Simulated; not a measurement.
Correlation energies from several functionals, in hartree. Species: Xe [Xe]; Mn [Ar] 3d5 4s2; Be+ [He] 2s1; Rf3+ [Rn] 5f14 7s1. All-electron calculation, non-relativistic Kohn-Sham, exchange-only LDA, spin-polarised, spherical densities, point nucleus. Program: a radial shooting solver on a logarithmic mesh with Libxc functionals. Every spin shell is full or empty, so the densities are truly spherical. Functionals are evaluated on that one density, not self-consistently.

functional	Xe	Mn	Be+	Rf3+
PW92	-5.1757	-2.0491	-0.17198	-11.071
Wigner	-2.8807	-1.2105	-0.10837	-5.4866
Chachiyo	-5.1083	-2.0089	-0.16857	-10.962
PBE	-2.9129	-1.0388	-0.053588	-6.6631
PBEsol	-3.2925	-1.2018	-0.068421	-7.4131
LYP	-2.7448	-1.0828	-0.061320	-5.6722
P86	-3.3047	-1.1882	-0.054499	-7.4530
OP (B88)	-2.6648	-1.0345	-0.068301	-5.5963
TPSS	-2.9149	-1.0431	-0.051781	-6.6579
revTPSS	-2.9506	-1.0650	-0.054699	-6.7020
SCAN	-2.9059	-1.0566	-0.050163	-6.7325
r2SCAN	-2.9246	-1.0647	-0.050229	-6.7337
B95	-3.5510	-1.2305	-0.061665	-8.3666
Tao-Mo	-2.8146	-0.97918	-0.036812	-6.5465

Run times: 4 timed runs behind this took 0.11 to 0.49 s of wall time each, on one thread of Arm Neoverse N1. The hosts were shared, so the times are rough.
